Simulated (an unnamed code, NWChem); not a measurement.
## Ligand exchange: B(CH3)2F + SiH3(InH2) → B(CH3)2(SiH3) + InH2F

Gas-phase species: B(CH3)2F, singlet; SiH3(InH2), singlet; B(CH3)2(SiH3), singlet; InH2F `[F][InH2]`, singlet. The partners trade F for SiH3: B–F and In–SiH3 bonds give way to B–SiH3 and In–F.

Shapes, held fixed at every level: PBE0-D4/def2-TZVP. Programs: the unnamed code. Electronic energies: no zero-point or thermal term.

Q: Estimate ΔE of this reaction.

A: The highest level, CCSD(T)/def2-TZVPP, gives ΔE = +131.4 kJ/mol; the levels span +120.3 to +154.1. The column of differences is taken from that level and isn't an error. No measured value is set beside it here. For atoms past krypton def2 sets carry core potentials with scalar relativity. Outer-core shells of In are correlated, in sets that cover them unevenly.

```tsv
level	kind	ΔE (kJ/mol)	less CCSD(T)/def2-TZVPP
HF/def2-SVP	Hartree–Fock	+154.1	+22.7
PBE-D4/def2-TZVPP	GGA	+120.3	-11.1
r2SCAN-D4/def2-TZVPP	meta-GGA	+124.3	-7.1
BHLYP-D4/def2-TZVPP	global hybrid	+133.2	+1.8
PBE0-D4/def2-TZVPP	global hybrid	+129.3	-2.1
MP2/def2-SVP	perturbation theory	+140.1	+8.7
CCSD/def2-SVP	coupled cluster or CI	+144.7	+13.3
CCSD(T)/def2-TZVPP	coupled cluster or CI	+131.4	0.0
```

The unnamed code was a development build.
